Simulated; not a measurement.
Results of a calculation; reference values are marked as such.
Db3+, configuration [Rn] 5f14 6d2. Code: a radial shooting solver on a logarithmic mesh with Libxc functionals. Model: scalar-relativistic Kohn-Sham, PBE, spin-polarised, spherical densities, point nucleus; open shells are filled with parallel spins first (spin-orbit coupling, left out, can overturn this in heavy ions).

Normalised radial functions P(r) = r R(r), r in bohr:

```
   r/bohr * 6s down, o 6d down (the largest magnitude, 0.977, reaches the edge; | marks zero, & curves that meet)
0.0008766                             o  *
 0.001383                             o   *
 0.002182                             o   *
 0.003443                             o    *
 0.005388                             o   *
 0.008502                             o *
  0.01341                            *o
  0.02116                        *    |o
  0.03339                       *     | o
  0.05268                             |*  o
  0.08312                             |    o   *
   0.1311                             &
   0.2069                *      o     |
   0.3264                            o|        *
    0.515                             |         o *
   0.8061    *                        |o
    1.272  *        o                 |
    2.007        o             *      |
    3.166                  o          *
    4.995                           o *
```

6s down: eigenvalue -111.26 eV, 5 radial nodes at r = 0.0117, 0.0504, 0.131, 0.284, 0.600 bohr, <r> = 1.10 bohr, 90 % of the charge inside 1.56 bohr. 6d down (empty): eigenvalue -26.443 eV, 3 radial nodes at r = 0.129, 0.334, 0.816 bohr, <r> = 2.06 bohr, 90 % of the charge inside 3.06 bohr.

The calculation behind this took 0.4 s of wall time on one thread (processor not recorded).
